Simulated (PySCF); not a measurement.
Geometry:
```json
{"atom": "Ti1", "x (Å)": "0.008", "y (Å)": "-0.015", "z (Å)": "-0.002"}
{"atom": "C2", "x (Å)": "0.025", "y (Å)": "-0.040", "z (Å)": "2.046"}
{"atom": "Si3", "x (Å)": "-1.651", "y (Å)": "-0.099", "z (Å)": "2.874"}
{"atom": "H4", "x (Å)": "0.635", "y (Å)": "-0.923", "z (Å)": "2.318"}
{"atom": "H5", "x (Å)": "0.577", "y (Å)": "0.868", "z (Å)": "2.357"}
{"atom": "H6", "x (Å)": "-2.399", "y (Å)": "1.166", "z (Å)": "2.587"}
{"atom": "H7", "x (Å)": "-2.463", "y (Å)": "-1.240", "z (Å)": "2.342"}
{"atom": "H8", "x (Å)": "-1.566", "y (Å)": "-0.257", "z (Å)": "4.361"}
{"atom": "C9", "x (Å)": "1.935", "y (Å)": "-0.023", "z (Å)": "-0.694"}
{"atom": "Si10", "x (Å)": "2.954", "y (Å)": "1.502", "z (Å)": "-0.325"}
{"atom": "H11", "x (Å)": "2.408", "y (Å)": "-0.922", "z (Å)": "-0.253"}
{"atom": "H12", "x (Å)": "1.850", "y (Å)": "-0.182", "z (Å)": "-1.787"}
{"atom": "H13", "x (Å)": "2.279", "y (Å)": "2.727", "z (Å)": "-0.857"}
{"atom": "H14", "x (Å)": "3.102", "y (Å)": "1.669", "z (Å)": "1.156"}
{"atom": "H15", "x (Å)": "4.328", "y (Å)": "1.443", "z (Å)": "-0.918"}
{"atom": "C16", "x (Å)": "-0.945", "y (Å)": "1.676", "z (Å)": "-0.657"}
{"atom": "Si17", "x (Å)": "-0.927", "y (Å)": "1.949", "z (Å)": "-2.508"}
{"atom": "H18", "x (Å)": "-1.986", "y (Å)": "1.602", "z (Å)": "-0.288"}
{"atom": "H19", "x (Å)": "-0.449", "y (Å)": "2.513", "z (Å)": "-0.128"}
{"atom": "H20", "x (Å)": "0.479", "y (Å)": "1.986", "z (Å)": "-3.020"}
{"atom": "H21", "x (Å)": "-1.632", "y (Å)": "0.820", "z (Å)": "-3.194"}
{"atom": "H22", "x (Å)": "-1.597", "y (Å)": "3.225", "z (Å)": "-2.918"}
{"atom": "C23", "x (Å)": "-0.986", "y (Å)": "-1.666", "z (Å)": "-0.696"}
{"atom": "Si24", "x (Å)": "-0.424", "y (Å)": "-3.321", "z (Å)": "-0.029"}
{"atom": "H25", "x (Å)": "-2.049", "y (Å)": "-1.488", "z (Å)": "-0.443"}
{"atom": "H26", "x (Å)": "-0.884", "y (Å)": "-1.638", "z (Å)": "-1.798"}
{"atom": "H27", "x (Å)": "1.019", "y (Å)": "-3.546", "z (Å)": "-0.367"}
{"atom": "H28", "x (Å)": "-0.553", "y (Å)": "-3.357", "z (Å)": "1.462"}
{"atom": "H29", "x (Å)": "-1.205", "y (Å)": "-4.469", "z (Å)": "-0.589"}
```

Geometry: PBE0-D3(BJ)/def2-SVP; GIAO shifts from PySCF, gas phase, non-relativistic, averaged over equivalent atoms.

At B3LYP/pcSseg-1 (pcSseg-2 on Ti) (337 basis functions, 3.3 min wall time (6.7 min CPU) on 2 threads of an Intel Xeon Platinum 8259CL, shared host):
```
                                       atoms  δ (ppm)
                                         Ti1   1265.6
                               C2/C9/C16/C23     79.7
                          Si3/Si10/Si17/Si24    -75.2
H6/H7/H8/H13/H14/H15/H20/H21/H22/H27/H28/H29     4.14
               H4/H5/H11/H12/H18/H19/H25/H26     2.32
```

Scale: ⁴⁹Ti (σref -1001.30) against TiCl4; TMS for ¹³C (σref 179.24), ²⁹Si (σref 337.86), ¹H (σref 31.38) (reference shieldings calculated alike).

Question: What do these become at PBE0/pcSseg-1 (pcSseg-2 on Ti)?

Answer: 
```csv
atoms,δ at PBE0/pcSseg-1 (pcSseg-2 on Ti),change
Ti1,1252.8,-12.8
C2/C9/C16/C23,77.5,-2.2
Si3/Si10/Si17/Si24,-74.0,+1.2
H6/H7/H8/H13/H14/H15/H20/H21/H22/H27/H28/H29,4.22,+0.08
H4/H5/H11/H12/H18/H19/H25/H26,2.33,+0.01
```

Chemical shifts δ = σref − σ; TiCl4 for ⁴⁹Ti (σ = -940.31 ppm); ¹³C (σ = 184.41 ppm) and ²⁹Si (σ = 351.99 ppm) and ¹H (σ = 31.27 ppm) against TMS, all at this level.

The largest change is at Ti1 (Ti bonded to 4 C). Cost: 337 basis functions, 4.5 min wall time (9.4 min CPU) on 2 threads of an Intel Xeon Platinum 8259CL, shared host.
